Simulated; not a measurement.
Born–Oppenheimer molecular dynamics of FH7O2Si2 (12 atoms, charge 0, multiplicity 1). It starts at the highest image of a converged band, a first-order saddle point between two minima.

Computed with an electronic-structure code, RKS PBE0-D4/def2-SVP.

```json
{"ensemble": "NVE (velocity Verlet)", "time step": "0.5 fs", "steps asked": "200", "starting velocities drawn for": "300 K", "seed": "3101"}
```

Frames 1 fs apart, positions in Å, forces in eV/Å.

Velocities at 65.0 fs (Å/ps):

```
Si -1.28 1.07 -3.54
F -2.84 6.63 -0.36
H 1.05 -9.60 11.89
H -14.94 -11.21 7.12
O 0.84 -9.14 -1.26
H 15.55 8.56 33.13
O 5.75 -3.61 5.46
Si -1.35 2.12 -0.90
H 0.88 -7.57 -3.62
H 16.73 7.25 12.06
H 1.64 -2.25 17.55
H 1.30 3.36 -14.40
```

```xyz
12
Properties=species:S:1:pos:R:3:forces:R:3 time_fs=65.0 energy_less_start_eV=0.006 T=295
Si -1.252 0.206 -0.519 0.04 0.69 -0.44
F -1.582 -1.270 -1.140 -0.83 -1.51 -0.74
H -0.754 0.732 -1.845 -0.28 -0.01 0.22
H -2.583 0.343 0.151 -0.05 0.19 -0.06
O -0.448 1.444 0.331 0.43 0.62 0.36
H 0.105 -1.785 -0.011 -0.50 0.50 0.19
O 0.062 -0.877 0.361 1.65 -0.52 0.10
Si 1.693 -0.174 0.320 -0.76 0.25 -0.09
H -0.873 1.765 1.129 0.01 -0.07 0.16
H 1.962 0.637 1.529 0.11 -0.26 0.10
H 2.487 -1.433 0.166 0.08 0.09 0.28
H 1.838 0.611 -0.923 0.08 0.03 -0.07
12
Properties=species:S:1:pos:R:3:forces:R:3 time_fs=66.0 energy_less_start_eV=0.011 T=292
Si -1.254 0.207 -0.522 -0.27 0.56 -0.08
F -1.585 -1.264 -1.140 -0.81 -1.63 -0.76
H -0.754 0.723 -1.832 -0.19 0.12 -0.04
H -2.598 0.332 0.158 0.19 0.22 -0.16
O -0.447 1.435 0.330 0.47 0.70 0.37
H 0.118 -1.776 0.022 -0.46 -0.54 -0.22
O 0.068 -0.881 0.367 1.51 0.50 0.46
Si 1.691 -0.172 0.319 -0.56 0.46 0.02
H -0.872 1.757 1.126 -0.01 -0.05 0.21
H 1.979 0.642 1.542 0.02 -0.38 -0.16
H 2.489 -1.434 0.185 0.06 0.15 0.23
H 1.840 0.615 -0.937 0.06 -0.10 0.13
12
Properties=species:S:1:pos:R:3:forces:R:3 time_fs=67.0 energy_less_start_eV=0.042 T=268
Si -1.255 0.208 -0.526 -0.55 0.41 0.28
F -1.589 -1.259 -1.141 -0.79 -1.73 -0.76
H -0.756 0.714 -1.820 -0.09 0.25 -0.32
H -2.611 0.324 0.163 0.38 0.25 -0.25
O -0.445 1.426 0.329 0.48 0.80 0.44
H 0.127 -1.771 0.054 -0.41 -1.42 -0.54
O 0.075 -0.884 0.372 1.33 1.37 0.71
Si 1.690 -0.169 0.318 -0.36 0.60 0.11
H -0.871 1.748 1.126 0.01 -0.06 0.20
H 1.996 0.645 1.552 -0.06 -0.46 -0.37
H 2.492 -1.435 0.206 0.04 0.19 0.18
H 1.842 0.617 -0.951 0.03 -0.21 0.30
12
Properties=species:S:1:pos:R:3:forces:R:3 time_fs=68.0 energy_less_start_eV=0.059 T=255
Si -1.257 0.210 -0.529 -0.76 0.26 0.57
F -1.592 -1.254 -1.143 -0.75 -1.80 -0.75
H -0.759 0.708 -1.811 0.00 0.36 -0.56
H -2.620 0.318 0.166 0.50 0.28 -0.30
O -0.444 1.418 0.329 0.46 0.91 0.55
H 0.132 -1.779 0.080 -0.38 -1.49 -0.54
O 0.083 -0.887 0.379 1.13 1.44 0.65
Si 1.688 -0.167 0.318 -0.17 0.65 0.18
H -0.870 1.739 1.127 0.06 -0.08 0.15
H 2.013 0.643 1.559 -0.13 -0.47 -0.49
H 2.495 -1.433 0.229 0.03 0.22 0.12
H 1.845 0.618 -0.961 0.01 -0.27 0.42
12
Properties=species:S:1:pos:R:3:forces:R:3 time_fs=69.0 energy_less_start_eV=0.047 T=264
Si -1.258 0.211 -0.533 -0.86 0.14 0.73
F -1.597 -1.250 -1.144 -0.71 -1.84 -0.72
H -0.762 0.706 -1.807 0.05 0.43 -0.70
H -2.625 0.315 0.166 0.55 0.31 -0.32
O -0.442 1.411 0.328 0.45 1.01 0.66
H 0.133 -1.801 0.102 -0.36 -0.67 -0.27
O 0.092 -0.888 0.385 0.93 0.63 0.32
Si 1.686 -0.164 0.317 0.00 0.61 0.23
H -0.869 1.730 1.129 0.11 -0.11 0.07
H 2.029 0.636 1.562 -0.18 -0.43 -0.52
H 2.498 -1.430 0.253 0.03 0.22 0.06
H 1.847 0.615 -0.968 0.00 -0.30 0.46
12
Properties=species:S:1:pos:R:3:forces:R:3 time_fs=70.0 energy_less_start_eV=0.033 T=275
Si -1.260 0.213 -0.536 -0.83 0.06 0.72
F -1.601 -1.248 -1.146 -0.66 -1.84 -0.68
H -0.764 0.707 -1.810 0.05 0.44 -0.70
H -2.625 0.315 0.162 0.52 0.33 -0.30
O -0.440 1.404 0.328 0.45 1.08 0.73
H 0.131 -1.830 0.121 -0.33 0.44 0.04
O 0.101 -0.890 0.392 0.67 -0.47 -0.06
Si 1.684 -0.161 0.316 0.14 0.49 0.27
H -0.866 1.719 1.133 0.14 -0.13 0.03
H 2.042 0.625 1.560 -0.21 -0.32 -0.47
H 2.501 -1.424 0.278 0.04 0.21 -0.01
H 1.850 0.610 -0.970 0.00 -0.28 0.43
12
Properties=species:S:1:pos:R:3:forces:R:3 time_fs=71.0 energy_less_start_eV=0.024 T=281
Si -1.263 0.215 -0.539 -0.68 0.03 0.54
F -1.606 -1.246 -1.149 -0.59 -1.80 -0.63
H -0.766 0.713 -1.819 0.01 0.38 -0.56
H -2.619 0.318 0.156 0.41 0.34 -0.25
O -0.437 1.397 0.329 0.47 1.11 0.73
H 0.125 -1.854 0.140 -0.25 1.25 0.24
O 0.111 -0.892 0.399 0.36 -1.29 -0.32
Si 1.682 -0.158 0.315 0.26 0.29 0.30
H -0.862 1.707 1.136 0.15 -0.13 0.03
H 2.054 0.611 1.553 -0.21 -0.16 -0.33
H 2.505 -1.417 0.302 0.07 0.18 -0.08
H 1.853 0.603 -0.968 0.00 -0.21 0.33
12
Properties=species:S:1:pos:R:3:forces:R:3 time_fs=72.0 energy_less_start_eV=0.011 T=292
Si -1.266 0.216 -0.541 -0.44 0.05 0.23
F -1.611 -1.245 -1.151 -0.51 -1.72 -0.56
H -0.768 0.723 -1.834 -0.07 0.28 -0.32
H -2.610 0.325 0.148 0.24 0.35 -0.16
O -0.435 1.392 0.330 0.53 1.11 0.66
H 0.118 -1.867 0.162 -0.14 1.52 0.27
O 0.120 -0.894 0.405 0.02 -1.58 -0.43
Si 1.681 -0.155 0.315 0.35 0.04 0.32
H -0.857 1.694 1.140 0.13 -0.10 0.09
H 2.064 0.596 1.543 -0.20 0.04 -0.13
H 2.510 -1.407 0.326 0.09 0.13 -0.14
H 1.855 0.593 -0.963 0.01 -0.11 0.17
12
Properties=species:S:1:pos:R:3:forces:R:3 time_fs=73.0 energy_less_start_eV=-0.009 T=307
Si -1.268 0.218 -0.544 -0.15 0.09 -0.15
F -1.617 -1.245 -1.154 -0.42 -1.61 -0.47
H -0.771 0.735 -1.852 -0.17 0.15 -0.04
H -2.599 0.334 0.138 0.01 0.35 -0.05
O -0.432 1.387 0.331 0.58 1.07 0.56
H 0.109 -1.865 0.186 -0.04 1.20 0.17
O 0.130 -0.897 0.412 -0.30 -1.28 -0.39
Si 1.679 -0.152 0.314 0.42 -0.22 0.35
H -0.851 1.679 1.145 0.09 -0.07 0.16
H 2.072 0.581 1.532 -0.16 0.25 0.11
H 2.515 -1.397 0.348 0.11 0.08 -0.20
H 1.858 0.583 -0.956 0.02 0.01 -0.03
12
Properties=species:S:1:pos:R:3:forces:R:3 time_fs=74.0 energy_less_start_eV=-0.014 T=311
Si -1.271 0.220 -0.546 0.14 0.13 -0.52
F -1.623 -1.246 -1.158 -0.33 -1.46 -0.37
H -0.775 0.748 -1.870 -0.25 0.03 0.24
H -2.587 0.347 0.128 -0.23 0.34 0.06
O -0.428 1.383 0.333 0.63 1.02 0.46
H 0.099 -1.853 0.211 0.02 0.32 -0.04
O 0.140 -0.901 0.418 -0.56 -0.44 -0.24
Si 1.678 -0.148 0.314 0.47 -0.48 0.38
H -0.843 1.665 1.151 0.07 -0.05 0.21
H 2.078 0.569 1.522 -0.13 0.44 0.33
H 2.522 -1.385 0.368 0.13 0.02 -0.26
H 1.861 0.572 -0.950 0.03 0.13 -0.23
12
Properties=species:S:1:pos:R:3:forces:R:3 time_fs=75.0 energy_less_start_eV=0.012 T=291
Si -1.274 0.222 -0.549 0.37 0.17 -0.84
F -1.628 -1.248 -1.161 -0.23 -1.29 -0.26
H -0.782 0.762 -1.886 -0.31 -0.08 0.46
H -2.577 0.363 0.118 -0.44 0.32 0.16
O -0.425 1.379 0.335 0.63 0.97 0.40
H 0.090 -1.837 0.236 0.04 -0.83 -0.28
O 0.149 -0.906 0.424 -0.74 0.67 -0.07
Si 1.676 -0.145 0.314 0.54 -0.66 0.42
H -0.835 1.649 1.159 0.07 -0.05 0.20
H 2.083 0.560 1.515 -0.11 0.59 0.49
H 2.529 -1.374 0.387 0.14 -0.02 -0.30
H 1.865 0.562 -0.946 0.04 0.22 -0.39
12
Properties=species:S:1:pos:R:3:forces:R:3 time_fs=76.0 energy_less_start_eV=0.046 T=265
Si -1.277 0.223 -0.552 0.51 0.19 -1.03
F -1.634 -1.250 -1.165 -0.14 -1.11 -0.14
H -0.791 0.775 -1.897 -0.33 -0.16 0.59
H -2.572 0.382 0.109 -0.57 0.29 0.21
O -0.421 1.376 0.337 0.61 0.92 0.40
H 0.081 -1.829 0.259 0.03 -1.61 -0.41
O 0.158 -0.910 0.429 -0.89 1.42 0.01
Si 1.675 -0.143 0.314 0.64 -0.75 0.49
H -0.827 1.633 1.170 0.09 -0.07 0.14
H 2.087 0.557 1.512 -0.11 0.67 0.55
H 2.538 -1.363 0.402 0.15 -0.05 -0.33
H 1.868 0.555 -0.945 0.03 0.27 -0.48
```

Of the whole run (100 fs, mean temperature of the second half 276 K): The conserved energy stayed within 0.088 meV per atom of its start (net change 0.0099 meV per atom), so the integration is sound. A run of 0.1 ps of so small a system gives no equilibrium averages. The orbitals stay closed-shell, which can raise the energy where a bond breaks towards radicals; this wasn't checked here.

Run time: 7.8 min on 2 threads of Intel(R) Xeon(R) 6975P-C (Granite Rapids), on a shared host, peak memory 0.28 GiB.
